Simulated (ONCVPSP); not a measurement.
Before and after: ONCV potential for Ac (Z = 89)

| Quantity | Value |
| --- | --- |
| Element | actinium |
| Generator | ONCVPSP 4.0.1 |
| Type | optimised norm-conserving Vanderbilt (ONCV) |
| Functional | PBE |
| Relativity | scalar-relativistic |
| Frozen core | [Xe] 4f14 5d10 |
| Valence charge | 11 |
| Reference configuration | 6s2 6p6 6d1 7s2 |
| Partial waves | 6s+7s: rc 3.05 bohr, ncon 4, nbas 8, qcut 3 1/bohr, 2 projectors; 6p: rc 2.85 bohr, ncon 4, nbas 7, qcut 5.7 1/bohr, 2 projectors, debl 1.5 Ha; 6d: rc 3.00 bohr, ncon 4, nbas 8, qcut 2.7 1/bohr, 2 projectors, debl 3.2 Ha; f scattering state at 0.3 Ha: rc 3.05 bohr, ncon 3, nbas 7, qcut 4.2 1/bohr, 2 projectors, debl 0.5 Ha |
| Local potential | polynomial inside 2.15 bohr (lpopt 5, dvloc0 6 Ha) |
| Core correction | polynomial model core, fcfact 0.55 |

In the f channel the program set the typed energies aside and used 0.001, 0.501 Ha.

Change: s: qcut 2.2; p: qcut 4.2; d: qcut 2; f: qcut 3.1.

Cutoffs: the cutoffs (Ha) at which the residual kinetic energy of the hardest occupied pseudo-wave falls to 1 and 0.1 mHa per electron; they do not see the model core or the augmentation charge, which bear on the density cutoff. Errors are all-electron minus pseudo energies relative to the spin-unpolarised reference configuration.

**Question.** How do hardness, ghosts and transferability respond?

**Answer.** The potential gets neither clearly harder nor softer (8.2 Ha and 11 Ha → 7.7 Ha and 23 Ha); the d channel sets the loose cutoff, while the largest relative change is in p, which becomes softer; the errors of the 3 common tests hardly move; neither file shows a bound ghost.

```tsv
quantity	base	changed
cutoff, loose	8.2 Ha	7.7 Ha
cutoff, tight	11 Ha	23 Ha
loose cutoff by channel	s 2.7 Ha, p 8.2 Ha, d 3.8 Ha	s 2.8 Ha, p 4.0 Ha, d 7.7 Ha
bound ghosts	none	none
GHOST(+) flags under 300 eV	none	none
tests with a reliable result	3 of 4	3 of 4
error for 6s2 6p6 6d1 7s1, meV [ΔE 6.26 eV]	-4.4	-4.2
error for 6s2 6p6 6d1 7s0, meV [ΔE 17.51 eV]	-21	-21
error for 6s2 6p6 6d1.5 7s1.5, meV [ΔE 0.86 eV]	-4.2	-4.0
s: phases at 3.10 bohr within 0.05 rad from the reference energy up to (Ha; the scan ends near 5)	1.8	1.8
p: phases at 2.90 bohr within 0.05 rad from the reference energy up to (Ha; the scan ends near 5)	4.1	3.8
d: phases at 3.04 bohr within 0.05 rad from the reference energy up to (Ha; the scan ends near 5)	1.6	1.6
f: phases at 3.10 bohr within 0.05 rad from the reference energy up to (Ha; the scan ends near 5)	2.3	2.4
rms error of d²Exc/dni dnj with the model core, mHa	1.92	1.77
```

Changed file: The cutoffs count occupied waves only; projector 1 of the f channel, the hardest unoccupied one, needs 37 Ha at the loose tolerance.

Timing: of two timed runs behind this, the shorter took 6.9 s of wall time and the longer 7.2 s, on one thread (processor not recorded).
